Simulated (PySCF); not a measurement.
An unknown gives this computed stick spectrum. The calculation used TDDFT wB97X-D/def2-SVPD, vertical, gas phase, core orbitals frozen in the response (PySCF 2.14.0, density-fitted response routines). Geometries: GFN2-xTB, one conformer each.

```tsv
state	E (eV)	f	main configurations (H = HOMO, L = LUMO)
S1	7.72	0.068	H→L (88%)
S2	8.09	0.0006	H-1→L (62%), H-4→L (11%)
S3	8.28	0.014	H→L+1 (48%), H-3→L (22%)
S4	8.40	0.0025	H→L+2 (45%), H-1→L (16%), H→L+1 (9%)
S5	8.45	0.067	H-2→L (33%), H→L+3 (21%), H-3→L (13%)
S6	8.60	0.0030	H→L+3 (51%), H→L+1 (14%), H→L+5 (8%)
S7	8.66	0.0057	H-1→L+1 (23%), H-4→L (17%), H→L+2 (16%)
S8	8.78	0.053	H-1→L+2 (29%), H-1→L+1 (24%), H-2→L (12%)
```

Orbital energies (eV): HOMO-3 -11.45, HOMO-2 -10.95, HOMO-1 -10.35, HOMO -9.92, LUMO 1.64, LUMO+1 2.44, LUMO+2 2.50.

Question: Which structure fits?
A. `O[Si](O)(O)C1CC1`
B. `Cc1oc(=O)oc1Cl`
C. `CO[SiH](C=O)OC`

Answer: A. Its S1, at 7.72 eV, is the highest among the candidates; the nearest of the others has S1 at 6.34 eV. S1 is HOMO→LUMO (88%). Löwdin shares by element: HOMO carbon 60%, silicon 11% (atoms not listed hold the other 29%); LUMO oxygen 34%, silicon 34% (atoms not listed hold the other 33%). At the same level the other candidates give, for their lowest levels:
- `CO[SiH](C=O)OC`: 3.13 eV (f 0.001); 6.44 eV (f 0.000); 6.59 eV (f 0.005); 6.80 eV (f 0.013); 7.24 eV (f 0.022); T1 2.49 eV; HOMO -8.75, LUMO 0.29 eV
- `Cc1oc(=O)oc1Cl`: 6.34 eV (f 0.000); 6.56 eV (f 0.001); 6.59 eV (f 0.283); 6.90 eV (f 0.144); 7.20 eV (f 0.000); T1 4.15 eV; HOMO -9.00, LUMO 1.56 eV

Conformer computed: `[OH:1][Si:2]([OH:3])([OH:4])[CH:5]1[CH2:6][CH2:7]1`: O1–Si2–C5–C6 155°, H–O1–Si2–O3 -39°, H–O3–Si2–O1 -163°, H–O4–Si2–O1 -37°.
Triplets come from the Tamm–Dancoff approximation.

Timing: 3 timed runs behind this (TDDFT wB97X-D/def2-SVPD; inputs of 11 to 15 atoms) took 24 to 62 s of wall time each, on one thread of AMD EPYC 9B45 or Arm Neoverse V1 (where recorded). Some hosts were shared with other jobs.
